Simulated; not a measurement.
Values are calculated unless marked as measured or tabulated.
Task: The radium ion Ra9+, 79 electrons, occupied as [Xe] 4f14 5d10 6s1. Level of theory: scalar-relativistic Kohn-Sham, PBE, spin-polarised, spherical densities, finite nucleus; open shells are filled with parallel spins first (spin-orbit coupling, left out, can overturn this in heavy ions); Fermi nuclear charge, rms radius 5.7211 fm (a radial shooting solver on a logarithmic mesh with Libxc functionals). Some entries of the table are withheld. Estimate them.

orbital,occ.,eigenvalue (eV),<r> (bohr)
1s up,1,-104237.8,0.01457
1s down,1,-104237.7,0.01457
2s up,1,-19253.75,0.06121
2s down,1,-19253.71,0.06121
2p up,3,-16250.44,0.05640
2p down,3,-16250.40,0.05640
3s up,1,-4863.183,0.1579
3s down,1,-4863.141,0.1579
3p up,3,-4018.924,0.1611
3p down,3,-4018.882,0.1611
3d up,5,-3233.707,0.1463
3d down,5,-3233.668,0.1463
4s up,1,-1279.852,0.3439
4s down,1,-1279.786,0.3439
4p up,3,-1003.374,0.3686
4p down,3,-1003.300,0.3685
4d up,5,-707.3802,0.3840
4d down,5,-707.2965,0.3840
4f up,7,-387.5047,0.3871
4f down,7,-387.4167,0.3870
5s up,1,(1),0.7295
5s down,1,(2),0.7292
5p up,3,(3),0.8198
5p down,3,(4),0.8187
5d up,5,-180.3861,0.9686
5d down,5,-179.8850,0.9655
6s up,1,-136.2602,1.502
6s down,0,-134.9207,1.501

Result: 
(1) 5s up eigenvalue (eV): -355.4100
(2) 5s down eigenvalue (eV): -355.2316
(3) 5p up eigenvalue (eV): -272.2990
(4) 5p down eigenvalue (eV): -272.0464

The run behind this took 0.28 s of wall time on one thread (processor not recorded).
